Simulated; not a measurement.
Q: All-electron atom: Rf6+ in [Rn] 5f12 (the NIST ground configuration). Method: scalar-relativistic Kohn-Sham, PBE, spin-polarised, spherical densities, point nucleus; open shells are filled with parallel spins first (spin-orbit coupling, left out, can overturn this in heavy ions); computed with a radial shooting solver on a logarithmic mesh with Libxc functionals. Some entries of the table are withheld. Estimate them.

| orbital | occ. | eigenvalue (Ry) | <1/r> (bohr^-1) |
|---|---|---|---|
| 1s down | 1 | -11642.09 | 158.3 |
| 1s up | 1 | -11642.09 | 158.3 |
| 2s up | 1 | -2292.617 | 37.30 |
| 2s down | 1 | -2292.616 | 37.30 |
| 2p up | 3 | -1800.044 | 28.35 |
| 2p down | 3 | -1800.043 | 28.35 |
| 3s up | 1 | -605.1249 | 13.49 |
| 3s down | 1 | -605.0966 | 13.49 |
| 3p up | 3 | -472.2604 | 11.04 |
| 3p down | 3 | -472.2296 | 11.05 |
| 3d up | 5 | -380.1070 | 10.07 |
| 3d down | 5 | -380.0823 | 10.07 |
| 4s up | 1 | -169.3415 | 5.905 |
| 4s down | 1 | -169.3235 | 5.905 |
| 4p up | 3 | -126.2723 | 4.964 |
| 4p down | 3 | -126.2578 | 4.963 |
| 4d up | 5 | -91.14617 | 4.467 |
| 4d down | 5 | -91.12962 | 4.467 |
| 4f up | 7 | -56.56934 | 4.124 |
| 4f down | 7 | -56.54248 | 4.124 |
| 5s up | 1 | -44.73848 | 2.756 |
| 5s down | 1 | -44.65929 | 2.758 |
| 5p up | 3 | -30.76347 | 2.306 |
| 5p down | 3 | -30.66450 | 2.308 |
| 5d up | 5 | -18.44353 | 1.954 |
| 5d down | 5 | -18.33460 | 1.955 |
| 6s up | 1 | -11.30489 | 1.217 |
| 6s down | 1 | -11.22276 | 1.213 |
| 6p up | 3 | (1) | 0.9641 |
| 6p down | 3 | (2) | 0.9597 |
| 5f up | 7 | -7.08173 | (3) |
| 5f down | 5 | -6.97804 | (4) |

A: 
(1) 6p up eigenvalue (Ry): -7.72822
(2) 6p down eigenvalue (Ry): -7.67245
(3) 5f up <1/r> (bohr^-1): 1.475
(4) 5f down <1/r> (bohr^-1): 1.472

The run behind this needed 0.64 s of wall time on one thread (processor not recorded).
